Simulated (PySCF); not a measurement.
Compound: C4H11N2Si (doublet state).
SMILES with atom numbers: `[H]/[C:1]=[CH:2]\[C@@H:3]([CH3:4])[NH:5][SiH2:6][NH2:7]` (hydrogens: H8 on C1; H9 on C2; H10 on C3; H11, H12, H13 on C4; H14 on N5; H15, H16 on Si6; H17, H18 on N7)

Cartesian coordinates in Å at the GFN2-xTB level; atoms count from 1:
```xyz
18
C4H11N2Si angstrom
C     -2.2800   -1.6882   -0.0786
C     -1.5876   -0.8380    0.5950
C     -0.8741    0.4053    0.0076
C     -1.4207    1.6525    0.6968
N      0.5394    0.3001    0.1716
Si     1.5361   -0.6630   -0.8527
N      3.1035   -0.4177   -0.1758
H     -2.5591   -1.7978   -1.1033
H     -1.4267   -0.9370    1.6610
H     -1.0832    0.4436   -1.0647
H     -2.4940    1.7295    0.5417
H     -0.9397    2.5404    0.2911
H     -1.2250    1.6090    1.7671
H      0.8107    0.3603    1.1433
H      1.2921   -0.1469   -2.2078
H      1.3268   -2.1126   -0.8097
H      3.8562   -0.9629   -0.5603
H      3.4166    0.5296   -0.0341
```

The hyperfine couplings belong to this conformer and change with its torsions.

Computed with UKS B3LYP, pcH-1 on C H N Si, non-relativistic, mean-field spin-orbit, GIAO in PySCF. One conformer (not necessarily the lowest) at the GFN2-xTB geometry, without solvent, vibrations or thermal averaging. The geometry wasn't refined by DFT: couplings that depend on bond lengths, twists or pyramidal angles can differ widely from those at the functional's own minimum. Stability of the SCF solution: not tested.

Question: Break the g tensor into its mass correction, gauge correction and orbital-Zeeman/spin–orbit terms.

Answer: 
| Δg (ppm) | 1 | 2 | 3 |
| --- | --- | --- | --- |
| relativistic mass correction | -149 | -149 | -149 |
| gauge correction | 32 | 7 | -41 |
| orbital Zeeman/spin–orbit | -282 | 26 | 582 |
| total | -399 | -117 | 391 |

So g = 2.00192, 2.00220, 2.00271 and g_iso = 2.00228; the tensor is rhombic: the two nearest values differ by 36 % of g3 − g1. Axes: g1 points within 14° of the C1–H8 bond and g2 points within 4° of the C2–C3 bond.

Question: At 9.798 GHz, how far is the centre of the isotropic spectrum from where a free electron (g = 2.002319) resonates?

Answer: B = hν/(g μB) with μB/h = 13.99624 MHz/mT gives 349.62 mT for the free electron and 349.62 mT at g_iso, the same within 0.01 mT.

Question: What effective moment and Curie constant follow for a powder?

Answer: With the mean of g² = 4.0091 and S(S+1) = 0.75: μ_eff = √(⟨g²⟩S(S+1)) = 1.734 μB and χT = 0.12505·⟨g²⟩·S(S+1) = 0.376 cm³ K/mol (cgs; spin-Hamiltonian part alone).

Question: In a frozen sample, at which fields do the three g values resonate at 9.5, 34, 94 and 263 GHz (hyperfine left aside), and which band first spreads them over more than twice a line width of 1.0 mT?

Answer: 
| band | GHz | B(g3) mT | B(g2) mT | B(g1) mT | spread mT |
| --- | --- | --- | --- | --- | --- |
| X | 9.5 | 338.92 | 339.00 | 339.05 | 0.13 |
| Q | 34.0 | 1212.97 | 1213.28 | 1213.45 | 0.48 |
| W | 94.0 | 3353.50 | 3354.35 | 3354.82 | 1.32 |
| J | 263.0 | 9382.66 | 9385.04 | 9386.37 | 3.71 |

The spread grows in proportion to the frequency. J band is the first where it exceeds 2.0 mT.

The Mulliken spin populations are largest on C1 (+1.01), C2 (-0.16) and C3 (+0.08). No atom but C1 exceeds +0.15. The positive populations add up to 1.16 and the negative ones to -0.16, together 2S = 1.

The HOMO–LUMO gaps are 6.24 eV among the α and 4.48 eV among the β orbitals.

On one thread of an Arm Neoverse V2, shared host with 96 logical CPUs at a one-minute load of 42, this took 95 s (with the writing of density and orbital grids) and 1.1 GiB of memory at its peak.
